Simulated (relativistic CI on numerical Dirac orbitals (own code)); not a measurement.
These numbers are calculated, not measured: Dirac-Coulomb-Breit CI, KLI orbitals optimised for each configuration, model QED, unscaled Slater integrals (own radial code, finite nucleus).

The strongest absorption lines from the ground level of an ion, among the configurations computed and to levels below about 3050 eV (vacuum wavelength in Å, gf): 4.0838 (0.5), 4.1280 (0.69), 4.1599 (1.2), 4.4564 (0.68), 4.6002 (0.66), 4.6187 (0.4), 20.208 (1.6), 21.311 (0.52).

**Question.** Which ion is it?
A. Rn LXI
B. Pa LXVI
C. Tl LVI
D. Cm LXXI

**Answer.** A. Rn LXI has 26 electrons and the ground level 3s2 3p6 3d8 3F_4; the strongest line goes to 3s2 3p5 3d9 3D°_3. The pattern of lines fixes the number of electrons, and along that sequence the line energies rise steadily with the charge (about as its square where n changes within one kind of shell, about linearly where n is kept but much faster in heavy ions where fine structure, which grows about as Z⁴, sets the gap, and irregularly where shells cross), which fixes Z. Configurations outside the model, such as inner-shell arrays, can give stronger lines. At this charge energies of transitions that change n are usually good to better than 1 %, and those within a shell (Δn = 0) to a few per cent.

LS names give the leading component of a level, which can be under half, so a name can repeat, a term be missing and a line seem to break the LS rules.

Time and hardware: the calculation behind this needed 0.66 s (wall time) on one thread (processor not recorded).
